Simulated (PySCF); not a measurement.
## Po⁺ (polonium, charge +1) across methods

[Xe] 4f14 5d10 6s1 6p3 7s1, high-spin 6S determinant (an excited configuration). All numbers are calculated (PySCF 2.14, the spin-free X2C one-electron Hamiltonian (Gaussian nucleus), in x2c-TZVPPall with one added diffuse shell each of s, p, d, f type (12s8p7d4f, 99 functions)).

```json
{"method": "B97-3", "E (hartree)": "-22196.22", "mean ε 6s α (eV)": "-32.260", "mean ε 6p α (eV)": "-18.596", "mean ε 7s α (eV)": "-7.374", "Σ⟨r²⟩ (bohr²)": "78.74", "⟨S²⟩": "8.752"}
{"method": "PBE", "E (hartree)": "-22196.86", "mean ε 6s α (eV)": "-30.009", "mean ε 6p α (eV)": "-17.368", "mean ε 7s α (eV)": "-6.949", "Σ⟨r²⟩ (bohr²)": "78.43", "⟨S²⟩": "8.752"}
{"method": "UHF", "E (hartree)": "-22190.63736", "mean ε 6s α (eV)": "-38.097", "mean ε 6p α (eV)": "-21.962", "mean ε 7s α (eV)": "-8.474", "Σ⟨r²⟩ (bohr²)": "79.78", "⟨S²⟩": "8.757"}
{"method": "LDA", "E (hartree)": "-22183.65", "mean ε 6s α (eV)": "-30.223", "mean ε 6p α (eV)": "-17.502", "mean ε 7s α (eV)": "-7.177", "Σ⟨r²⟩ (bohr²)": "78.31", "⟨S²⟩": "8.752"}
{"method": "PBE0", "E (hartree)": "-22196.56", "mean ε 6s α (eV)": "-32.266", "mean ε 6p α (eV)": "-18.688", "mean ε 7s α (eV)": "-7.414", "Σ⟨r²⟩ (bohr²)": "78.59", "⟨S²⟩": "8.753"}
{"method": "BLYP", "E (hartree)": "-22197.98", "mean ε 6s α (eV)": "-29.675", "mean ε 6p α (eV)": "-17.013", "mean ε 7s α (eV)": "-6.757", "Σ⟨r²⟩ (bohr²)": "78.63", "⟨S²⟩": "8.751"}
{"method": "r2SCAN", "E (hartree)": "-22196.78", "mean ε 6s α (eV)": "-31.092", "mean ε 6p α (eV)": "-17.995", "mean ε 7s α (eV)": "-6.919", "Σ⟨r²⟩ (bohr²)": "78.94", "⟨S²⟩": "8.755"}
```

Task: Estimate the same row for PW91.

Result: E (hartree) = -22198.83; mean ε 6s α (eV) = -30.079; mean ε 6p α (eV) = -17.423; mean ε 7s α (eV) = -7.001; Σ⟨r²⟩ (bohr²) = 78.36; ⟨S²⟩ = 8.752.

Spin-orbit coupling, which splits the p, d and f shells strongly at this Z, is absent. Spin-orbit coupling is strong in this species (close to jj coupling), so the high-spin LS determinant is a model state, not a physical level. The outer electron is Rydberg-like, and this basis confines it to a smaller radius and binds it less than a complete one would.
